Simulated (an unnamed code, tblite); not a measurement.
Spin states of Ni(3-Meacac)2 (C₁₂H₁₈NiO₄), formally d⁸, each relaxed with PBE-D4/def2-SVP in the unnamed code. Electronic energies in the gas phase.

The 6-31G sets use Cartesian d functions. The xTB rows come from tblite. B3LYP takes the VWN-RPA correlation. Correlated methods freeze 21 core orbitals; core or outer-core shells of Ni are correlated, in sets that lack core-valence functions. The rows differ in basis, and correlated rows in double-zeta sets carry the largest basis error. Single mean-field runs in def2-TZVP are fitted with def2-universal-jkfit.

Singlet geometry (C2 within 0.1 Å):

```xyz
35

Ni    0.000    0.000   -0.004
O    -1.617   -0.875   -0.098
C    -2.792   -0.354   -0.091
C    -3.904   -1.378   -0.187
C    -3.075    1.034   -0.008
C    -4.496    1.552   -0.010
C    -2.004    1.965    0.061
C    -2.299    3.447    0.128
O    -0.752    1.679    0.069
H    -4.574   -1.333    0.697
H    -4.533   -1.211   -1.085
H    -3.454   -2.385   -0.244
H    -4.734    2.135   -0.928
H    -4.699    2.225    0.850
H    -5.237    0.734    0.047
H    -1.348    4.008    0.136
H    -2.877    3.696    1.042
H    -2.914    3.774   -0.736
O     1.617    0.876    0.080
C     2.792    0.354    0.090
C     3.905    1.380    0.161
C     3.074   -1.036    0.035
C     4.496   -1.554    0.048
C     2.004   -1.966   -0.057
C     2.299   -3.447   -0.139
O     0.752   -1.678   -0.080
H     4.528    1.239    1.069
H     4.581    1.306   -0.716
H     3.455    2.388    0.187
H     4.787   -2.017   -0.921
H     4.651   -2.330    0.826
H     5.228   -0.752    0.251
H     1.350   -4.002   -0.246
H     2.825   -3.798    0.773
H     2.962   -3.678   -0.997
```

Triplet geometry (C2 within 0.1 Å):

```tsv
atom	x (Å)	y (Å)	z (Å)
Ni1	-0.041	-0.029	-0.020
O2	-1.682	-0.233	0.928
C3	-1.861	-0.612	2.142
C4	-3.317	-0.656	2.569
C5	-0.823	-0.972	3.048
C6	-1.142	-1.407	4.462
C7	0.545	-0.941	2.644
C8	1.618	-1.342	3.635
O9	0.980	-0.592	1.489
H10	-3.620	-1.675	2.886
H11	-3.512	0.025	3.423
H12	-3.943	-0.345	1.714
H13	-0.642	-0.766	5.220
H14	-0.813	-2.449	4.666
H15	-2.224	-1.367	4.678
H16	2.607	-1.269	3.148
H17	1.464	-2.379	3.999
H18	1.604	-0.687	4.531
O19	0.259	-0.922	-1.677
C20	0.597	-0.415	-2.808
C21	0.757	-1.435	-3.921
C22	0.816	0.971	-3.050
C23	1.212	1.466	-4.424
C24	0.666	1.930	-2.005
C25	0.903	3.395	-2.306
O26	0.340	1.674	-0.791
H27	0.059	-1.237	-4.760
H28	1.785	-1.425	-4.339
H29	0.547	-2.439	-3.510
H30	2.193	1.989	-4.416
H31	0.476	2.189	-4.838
H32	1.296	0.645	-5.157
H33	0.743	3.985	-1.385
H34	0.217	3.760	-3.098
H35	1.935	3.568	-2.677
```

Run but left out: HF/6-31G (singlet: restricted singlet, unstable in another Hartree–Fock run and untested here); HF/def2-SVP, PBE-QIDH/def2-TZVP, MP2/def2-SVP (singlet: restricted singlet, unstable towards broken spin symmetry).

Only these spin states were relaxed.

Q: Estimate which spin state lies lowest at each of these levels, and by how much: GFN1-xTB; GFN2-xTB; PBE-D4/def2-TZVP; r2SCAN-D4/def2-TZVP; B3LYP-D4/6-31G; PBE0-D4/def2-TZVP; r2SCAN0-D4/def2-TZVP; ωB97M-V/def2-TZVP; RPA@PBE/def2-SVP.

A: 
```tsv
level	triplet − singlet (kcal/mol)	lowest of these	remarks
GFN1-xTB	23.6	singlet	–
GFN2-xTB	28.9	singlet	–
PBE-D4/def2-TZVP	15.9	singlet	restricted SCF unstable in HF (singlet)
r2SCAN-D4/def2-TZVP	9.8	singlet	restricted SCF unstable in HF (singlet)
B3LYP-D4/6-31G	-3.1	triplet	restricted SCF unstable in HF (singlet)
PBE0-D4/def2-TZVP	2.1	singlet	restricted SCF unstable in HF (singlet)
r2SCAN0-D4/def2-TZVP	-5.4	triplet	restricted SCF unstable in HF (singlet)
ωB97M-V/def2-TZVP	3.3	singlet	restricted SCF unstable in HF (singlet)
RPA@PBE/def2-SVP	4.4	singlet	restricted SCF unstable in HF (singlet)
```

Change of the triplet − singlet gap on mixing in exact exchange, in kcal/mol: PBE to PBE0 (25 % exact exchange) -13.8; r2SCAN to r2SCAN0 (25 % exact exchange) -15.2. The xTB methods have no term that favours high spin, so they put low spin too low.

| state | donor atoms | mean metal–ligand distance (Å) | range (Å) | Mulliken spin on the metal (PBE0) |
| --- | --- | --- | --- | --- |
| singlet | 4 | 1.841 | 1.84–1.84 | 0 |
| triplet | 4 | 1.907 | 1.91–1.91 | 1.68 |

⟨S²⟩ at PBE0-D4/def2-TZVP: singlet 0.00 (pure 0.00), triplet 2.01 (pure 2.00).

Time and hardware: timed runs behind this (inputs of 35 atoms), on AMD EPYC 7R13, plus one NVIDIA H100 GPU for 16 of the runs. For example: B3LYP-D4/6-31G single point in the unnamed code (2 runs), 2.7 to 7 s each on one NVIDIA H100 GPU, with 2 threads; r2SCAN-D4/def2-TZVP single point in the unnamed code (2 runs), 4.3 to 9.5 s each on one NVIDIA H100 GPU, with 2 threads; r2SCAN0-D4/def2-TZVP single point in the unnamed code (2 runs), 4 to 13 s each on one NVIDIA H100 GPU, with 2 threads; wB97M-V/def2-TZVP single point in the unnamed code (2 runs), 7 to 19 s each on one NVIDIA H100 GPU, with 2 threads; PBE-D4/def2-SVP relaxation in the unnamed code (2 runs), 17 to 52 s each on one NVIDIA H100 GPU, with 2 threads. The times give a sense of scale, and aren't a controlled comparison. The hosts and some GPUs were shared with other jobs. The unnamed code was a development build.
